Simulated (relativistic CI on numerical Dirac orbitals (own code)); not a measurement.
# Slater and spin-orbit integrals, Db⁸⁸⁺

Computed by Dirac-Coulomb-Breit CI, separate exchange-only KLI orbitals for each configuration, QED by a radiative potential, unscaled Slater integrals (own radial code, finite nucleus).

Slater integrals F^k, G^k are unscaled and averaged over j, outside the closed core [Ne]; ζ comes from projecting the Hamiltonian with its Breit term on Σ l·s of the shell.

- 3s2.3p5: ζ(3p) = 1.1028e+07 cm⁻¹; <r>(3p) = 0.1169, <r^2>(3p) = 0.01605 (bohr units).
- 3s2.3p4.3d: F^2(3p,3p) = 807050, ζ(3p) = 1.1027e+07, F^2(3p,3d) = 826780, G^1(3p,3d) = 869600, G^3(3p,3d) = 580900, ζ(3d) = 1.277e+06 cm⁻¹; <r>(3p) = 0.117, <r^2>(3p) = 0.01605, <r>(3d) = 0.1072, <r^2>(3d) = 0.01327 (bohr units).
- 3s.3p5.3d: G^1(3s,3p) = 1.0554e+06, ζ(3p) = 1.103e+07, G^2(3s,3d) = 728580, F^2(3p,3d) = 826650, G^1(3p,3d) = 869490, G^3(3p,3d) = 580810, ζ(3d) = 1.2815e+06 cm⁻¹; <r>(3s) = 0.1134, <r^2>(3s) = 0.01487, <r>(3p) = 0.117, <r^2>(3p) = 0.01606, <r>(3d) = 0.1072, <r^2>(3d) = 0.01327 (bohr units).

Averages of the first 10 configurations, taken without configuration mixing, which lowers the lowest level and can move excited configurations by several eV; other configurations of the list can lie among them:

| Configuration | Parity | States | Average energy above the lowest level (eV) |
| --- | --- | --- | --- |
| 3s2.3p5 | odd | 6 | 685.3 |
| 3s2.3p4.3d | even | 150 | 1999.2 |
| 3s.3p6 | even | 2 | 2434.0 |
| 3s.3p5.3d | odd | 120 | 3731.6 |
| 3s.3p4.3d2 | even | 1350 | 5043.1 |
| 3p6.3d | even | 10 | 5501.5 |
| 3s2.3p4.4s | even | 30 | 6533.9 |
| 3s2.3p3.3d.4p | even | 1200 | 8531.7 |
| 3s2.3p4.4p | odd | 90 | 7218.3 |
| 3s.3p4.3d.4s | even | 600 | 9570.6 |

The calculation behind this took 1.2 s on one thread of Arm Neoverse V2. The host was shared with other jobs, which can slow a run.
